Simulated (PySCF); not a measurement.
Someone meant to run B3LYP/def2-TZVP, IEF-PCM(water) (PySCF) on cesium atom (Cs), doublet (core potentials on Cs).

Input for PySCF:
```python
from pyscf import gto, scf, dft, solvent

mol = gto.M(
    atom='''
Cs    0.000000    0.000000    0.000000
''',
    basis='def2-tzvp',
    ecp={'Cs': 'def2-tzvp'},
    charge=0,
    spin=1,
    verbose=4,
)

mf = dft.UKS(mol)
mf.xc = 'b3lyp'
mf = mf.PCM()
mf.with_solvent.method = 'IEFPCM-SMD'
mf.with_solvent.eps = 78.3553
mf.kernel()
```

It wrote (shortened):

```
level_shift factor = 0
DIIS = <class 'pyscf.scf.diis.CDIIS'>
diis_start_cycle = 1
diis_space = 8
diis_damp = 0
SCF conv_tol = 1e-09
SCF conv_tol_grad = None
SCF max_cycles = 50
direct_scf = True
direct_scf_tol = 1e-13
number electrons alpha = 5  beta = 4
XC library pyscf.dft.libxc version 7.1.2
    S. Lehtola, C. Steigemann, M. J. T. Oliveira, and M. A. L. Marques,  SoftwareX 7, 1–5 (2018)
XC functionals = b3lyp
    P. J. Stephens, F. J. Devlin, C. F. Chabalowski, and M. J. Frisch,  J. Phys. Chem. 98, 11623 (1994)
radial grids:
    Treutler-Ahlrichs [JCP 102, 346 (1995); DOI:10.1063/1.469408] (M4) radial grids

becke partition: Becke, JCP 88, 2547 (1988); DOI:10.1063/1.454033
pruning grids: <function nwchem_prune>
grids dens level: 3
symmetrized grids: False
atomic radii adjust function: <function treutler_atomic_radii_adjust>
small_rho_cutoff = 0
******** <class 'pyscf.solvent.pcm.PCM'> (In testing) ********

WARN: PCM is an experimental feature. It is still in testing.
Features and APIs may be changed in the future.

lebedev_order = 29 (302 grids per sphere)
eps = 78.3553
frozen = False
Set gradient conv threshold to 3.16228e-05
tot grids = 23712
Traceback (most recent call last):
  File "input.py", line 19, in <module>
  File "<string>", line 2, in kernel
  File "site-packages/pyscf/scf/hf.py", line 2099, in scf
  File "site-packages/pyscf/scf/hf.py", line 132, in kernel
  File "site-packages/pyscf/solvent/_attach_solvent.py", line 88, in get_veff
  File "site-packages/pyscf/solvent/ddcosmo.py", line 764, in kernel
  File "site-packages/pyscf/solvent/pcm.py", line 470, in _get_vind
  File "site-packages/pyscf/solvent/pcm.py", line 445, in build
RuntimeError: Unknown implicit solvent model: IEFPCM-SMD
```

### Question
Find the mistake and give the fix.

### Answer
The model's name is misspelt. The program stops before any SCF cycle: `RuntimeError: Unknown implicit solvent model: IEFPCM-SMD`. Mend: 'IEF-PCM'.
```diff
 mf = mf.PCM()
-mf.with_solvent.method = 'IEFPCM-SMD'
+mf.with_solvent.method = 'IEF-PCM'
 mf.with_solvent.eps = 78.3553
```
The mended run converges to -20.14961 Eh.
